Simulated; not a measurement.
The gradient vanishes at this geometry of H4O2Si3.

```xyz
9

Si    -2.3228     0.0756     0.0269
O      2.7653    -0.3710    -0.1140
O      1.2927     1.9685     0.5715
Si     1.3875     0.4950     0.1416
Si    -0.4033    -0.8700    -0.2529
H     -2.4273     1.4986     0.4416
H     -3.6207    -0.6267    -0.1753
H      3.5929     0.1236     0.0285
H     -0.2642    -2.2938    -0.6678
```
Charge 0, spin multiplicity 1.

Problem. A frequency calculation with PBE/def2-TZVP, restricted as run follows. What does it show?

Solution. First-order saddle, 104i cm⁻¹. Modes (cm⁻¹): 104i, 65, 72, 170, 240, 261, 389, 415, 421, 472, 506, 571 (the lowest ones). The lowest imaginary mode moves mainly H9, H6. Stepping along it and relaxing lowers the energy by 0.43 kcal/mol: the bonds are kept (that point against this one: another conformation, O–Si–Si–Si torsions 29/154° against 0/180°), and the point group is then C1 (minimum). Another start of this set ends 71.0 kcal/mol lower than the final point (bonds 4 H–Si, 4 O–Si, 1 Si–Si; C2v).
